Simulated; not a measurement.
The samarium ion Sm+, configuration [Xe] 4f6 6s1. All-electron calculation, Dirac Kohn-Sham, PBE, spin-unpolarised, spherical densities, point nucleus; open shells are shared between the two j in proportion to 2j + 1. Program: a radial shooting solver on a logarithmic mesh with Libxc functionals.

Unscreened Slater integrals over Kohn-Sham orbitals (hartree). Large and small components are both included.

F0(4f7/2,4f7/2): 0.93860
F2(4f7/2,4f7/2): 0.42771
F4(4f7/2,4f7/2): 0.26498
F6(4f7/2,4f7/2): 0.18972
F0(4f7/2,6s1/2): 0.29770
G3(4f7/2,6s1/2): 0.013494
F0(4f7/2,4f5/2): 0.94632
F2(4f7/2,4f5/2): 0.43179
F4(4f7/2,4f5/2): 0.26761
G2(4f7/2,4f5/2): 0.43100
G4(4f7/2,4f5/2): 0.26715
G6(4f7/2,4f5/2): 0.19130
F0(4f7/2,5p3/2): 0.62819
F2(4f7/2,5p3/2): 0.22508
G2(4f7/2,5p3/2): 0.13129
G4(4f7/2,5p3/2): 0.097960
F0(6s1/2,6s1/2): 0.23027
F0(6s1/2,4f5/2): 0.29807
G3(6s1/2,4f5/2): 0.013020
F0(6s1/2,5p3/2): 0.28523
G1(6s1/2,5p3/2): 0.023758
F0(4f5/2,4f5/2): 0.95418
F2(4f5/2,4f5/2): 0.43598
F4(4f5/2,4f5/2): 0.27032
F0(4f5/2,5p3/2): 0.63074
F2(4f5/2,5p3/2): 0.22395
G2(4f5/2,5p3/2): 0.12880
G4(4f5/2,5p3/2): 0.096426
F0(5p3/2,5p3/2): 0.53428
F2(5p3/2,5p3/2): 0.28693

Cost: the calculation behind this took 0.31 s (wall time) on one thread (processor not recorded).
